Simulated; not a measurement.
Am VIII, 88 electrons, occupied as [Hg] 5f3 6p5 (the NIST ground configuration). All-electron calculation, scalar-relativistic Kohn-Sham, LDA (Slater exchange, VWN5 correlation), spin-polarised, spherical densities, finite nucleus; open shells are filled with parallel spins first (spin-orbit coupling, left out, can overturn this in heavy ions); Fermi nuclear charge, rms radius 5.9048 fm. Program: a radial shooting solver on a logarithmic mesh with Libxc functionals.

Normalised radial functions P(r) = r R(r), r in bohr:

```
   r/bohr * 5d up, o 5f down (the largest magnitude, 1.3, reaches the edge; | marks zero, & curves that meet)
 0.001676                             &
 0.002236                             &
 0.003006                             &
 0.004009                             &
 0.005348                             &
 0.007132                             &
 0.009513                             &
  0.01269                             &
  0.01692                             o*
  0.02257                             o *
   0.0301                             o  *
  0.04015                             o     *
  0.05398                             |o      *
    0.072                             | o        *
  0.09603                             |   o     *
   0.1281                             |    * o
   0.1708                        *    |         o
   0.2278               *             |          o
   0.3039                *            |       o
   0.4053                             &
   0.5406                  o          |                 *
    0.721         o                   |                          *
   0.9616       o                     |                     *
    1.293            o                |          *
    1.724                   o         |  *
      2.3                         o   |*
    3.068                            o*
    4.091                             &
```

5d up: eigenvalue -210.23 eV, 2 radial nodes at r = 0.149, 0.405 bohr, <r> = 0.811 bohr, 90 % of the charge inside 1.17 bohr. 5f down (empty): eigenvalue -93.136 eV, 1 radial node at r = 0.407 bohr, <r> = 1.08 bohr, 90 % of the charge inside 1.65 bohr.

The calculation behind this needed 0.29 s (wall time) on one thread (processor not recorded).
